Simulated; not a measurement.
The numbers below are computed, except where a source is named.
Cn, 112 electrons, occupied as [Rn] 5f14 6d10 7s2 (a chosen configuration; the ground configuration is not known). Level of theory: Dirac Kohn-Sham, LDA (Slater exchange, Perdew-Wang correlation), spin-unpolarised, spherical densities, point nucleus (a radial shooting solver on a logarithmic mesh with Libxc functionals).

Radial electron density D(r) = 4 pi r^2 rho(r):

| r (bohr) | D(r) (e/bohr) |
|---|---|
| 0.0005208 | 41.39 |
| 0.0007114 | 56.73 |
| 0.0009719 | 76.54 |
| 0.001328 | 101.0 |
| 0.001814 | 129.4 |
| 0.002478 | 159.4 |
| 0.003359 | 185.4 |
| 0.004588 | 202.3 |
| 0.006268 | 203.3 |
| 0.008564 | 188.8 |
| 0.0117 | 171.7 |
| 0.01586 | 173.9 |
| 0.02166 | 202.6 |
| 0.02959 | 226.8 |
| 0.04043 | 209.2 |
| 0.05523 | 188.3 |
| 0.07546 | 219.3 |
| 0.1023 | 220.7 |
| 0.1397 | 165.0 |
| 0.1909 | 175.8 |
| 0.2607 | 152.5 |
| 0.3562 | 81.22 |
| 0.4866 | 74.99 |
| 0.6595 | 57.48 |
| 0.901 | 31.43 |
| 1.231 | 17.94 |
| 1.682 | 9.630 |
| 2.297 | 4.261 |
| 3.139 | 1.325 |
| 4.254 | 0.2515 |
| 5.811 | 0.02180 |
| 7.939 | 0.0007157 |

D(r) has 5 maxima, at r = 0.00547, 0.0306, 0.0893, 0.210, 0.483 bohr, and minima at 0.0134, 0.0539, 0.154, 0.415 bohr, inside which lie 2.26, 10.53, 30.34, 63.65 electrons.

The run behind this took 0.24 s of wall time on one thread (processor not recorded).
